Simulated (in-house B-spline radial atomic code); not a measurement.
Whole-atom quantities along the 42-electron series, configuration [Kr] 4d6. Computed with a B-spline radial code for spherical atoms: non-relativistic Hartree-Fock, average of the configuration, point nuclei.

This level leaves out relativity, spin-orbit splitting included, which matters for heavy ions.

```csv
ion,Z,E/Z² (Eh),Σ<r²> (bohr²),n(0)/Z³ (bohr⁻³),Lamb diamagnetic shielding (ppm),repulsion over attraction
Lu29+,71,-2.6651,4.4478,0.71512,7564.9,0.11201
Hf30+,72,-2.6744,4.267,0.71553,7687.08,0.11071
Ta31+,73,-2.6836,4.0974,0.71593,7809.25,0.10943
W32+,74,?,?,?,?,?
Re33+,75,-2.7012,3.7877,0.71671,8053.57,0.10695
Os34+,76,-2.7098,3.6462,0.71708,8175.73,0.10575
Ir35+,77,-2.7181,3.5126,0.71745,8297.87,0.10457
Pt36+,78,?,?,?,?,?
Au37+,79,?,?,?,?,?
Hg38+,80,-2.742,3.154,0.71851,8664.28,0.10118
Tl39+,81,-2.7497,3.0468,0.71884,8786.4,0.1001
Pb40+,82,-2.7571,2.9451,0.71917,8908.52,0.099036
Bi41+,83,-2.7645,2.8485,0.7195,9030.64,0.097994
Po42+,84,-2.7716,2.7566,0.71981,9152.76,0.096972
At43+,85,-2.7786,2.6692,0.72012,9274.86,0.095971
```

**Question.** Fill in the row of W32+.

**Answer.** E/Z² (Eh): -2.6925; Σ<r²> (bohr²): 3.9379; n(0)/Z³ (bohr⁻³): 0.71632; Lamb diamagnetic shielding (ppm): 7931.42; repulsion over attraction: 0.10818.

**Question.** Fill in the row of Pt36+.

**Answer.** E/Z² (Eh): -2.7263; Σ<r²> (bohr²): 3.3864; n(0)/Z³ (bohr⁻³): 0.71781; Lamb diamagnetic shielding (ppm): 8420.01; repulsion over attraction: 0.10342.

**Question.** Fill in the row of Au37+.

**Answer.** E/Z² (Eh): -2.7342; Σ<r²> (bohr²): 3.267; n(0)/Z³ (bohr⁻³): 0.71816; Lamb diamagnetic shielding (ppm): 8542.15; repulsion over attraction: 0.10229.

**Question.** With what power of Z does the column «Σ<r²> (bohr²)» change over this range?

**Answer.** A fit of the logarithm of its size against log Z from Z = 71 to 85 has slope -2.83. Unscreened non-relativistic hydrogenic orbitals would give -2.

Time and hardware: 15 timed runs behind this needed 0.04 to 0.08 s of wall time each (median 0.07 s), on one thread (processor not recorded).
